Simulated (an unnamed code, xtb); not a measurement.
One start, two levels: CH6F2Si2 (intended: SMILES F[SiH](F)C[SiH3]), force-field geometry of the drawing.

```xyz
11

F     -0.6409     0.8021    -2.1639
Si    -0.6611     1.2863    -0.5484
F     -2.1821     0.9809     0.1134
C      0.6431     0.3503     0.4077
Si     0.3029    -1.4844     0.3215
H     -0.3772     2.7266    -0.4692
H      0.6284     0.6776     1.4675
H      1.6410     0.5603    -0.0288
H      1.3363    -2.2069     1.0776
H     -1.0171    -1.7685     0.9041
H      0.3268    -1.9243    -1.0816
```
Charge 0, spin multiplicity 1.

With GFN2-xTB (xtb 6.7.1) the first stationary point (minimum) lies 33.99 kJ/mol below the start; the intended bonds are there; point group Cs.

Problem. What does PBE0/def2-TZVP, restricted as run in the unnamed code give from the same start?

Solution. The same connectivity: the first stationary point (minimum) lies 37.43 kJ/mol below the start; the intended bonds are there; point group Cs.
Bonds (Å): F1–Si2 1.590, Si2–F3 1.590, Si2–C4 1.839, Si2–H6 1.476, C4–Si5 1.882, C4–H7 1.096, C4–H8 1.096, Si5–H9 1.487, Si5–H10 1.485, Si5–H11 1.485; angles (°): F1–Si2–F3 107.0, F1–Si2–C4 109.9, F1–Si2–H6 107.5, F3–Si2–C4 109.9, F3–Si2–H6 107.5, C4–Si2–H6 114.9, Si2–C4–Si5 116.9, Si2–C4–H7 108.0, Si2–C4–H8 108.0, Si5–C4–H7 108.4, Si5–C4–H8 108.4, H7–C4–H8 106.8, C4–Si5–H9 109.5, C4–Si5–H10 110.2 (the first ones only).  Bonds are judged by distance (1.2 times the sum of covalent radii, 1.32 for bridging hydrogen, 1.5 where pieces are held stiffly; atoms across a flat four-ring of two O, N, S or halogen bridges, and doubly bridged s-block atoms, are not joined).
